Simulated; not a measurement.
A made-up structure of C2H2OSe, closed shell:

```xyz
6
angstrom
O 1.9862 -0.5077 -0.2997
C 0.7114 -0.3076 -0.1482
C -0.4743 -0.1033 -0.0971
Se -2.2864 0.0034 0.0048
H 2.4224 -0.5597 0.5598
H 2.6631 -1.1382 -0.5915
```

It is relaxed with PBE-D4/def2-SVP and then PBE0-D4/def2-TZVP. Atoms count as bonded within 1.22 times the sum of their covalent radii (H–H: 0.88 Å). The end point is not checked to be a true minimum.

(1) Does its bonding change? (Judge from chemistry; the calculation decides.)

## Answers

(1) By the calculation: No: no bond forms or breaks.

Where it ends: The first stage lowers the energy by 1.98 eV in 15 steps. It ends as C₂H₂OSe ([OH2][C][C][Se]):
```
6
angstrom
O 1.9960 -0.4712 -0.2905
C 0.8416 0.2456 0.4227
C -0.3134 -0.0944 -0.0286
Se -1.9565 -0.3935 -0.4482
H 2.7106 -0.5346 0.3575
H 1.7440 -1.3652 -0.5848
```

Labels in which every atom is bracketed show which atoms are joined, not bond orders.

For scale, one of the runs: PBE0-D4/def2-TZVP relaxation, 153 basis functions, launched by `dft run in.yaml --threads 2 --pin off --events-out ev --progress --plain --max-ram 4352MiB`. The run took about 12 s on 2 CPU threads of an AMD EPYC 9R45 (shared host).
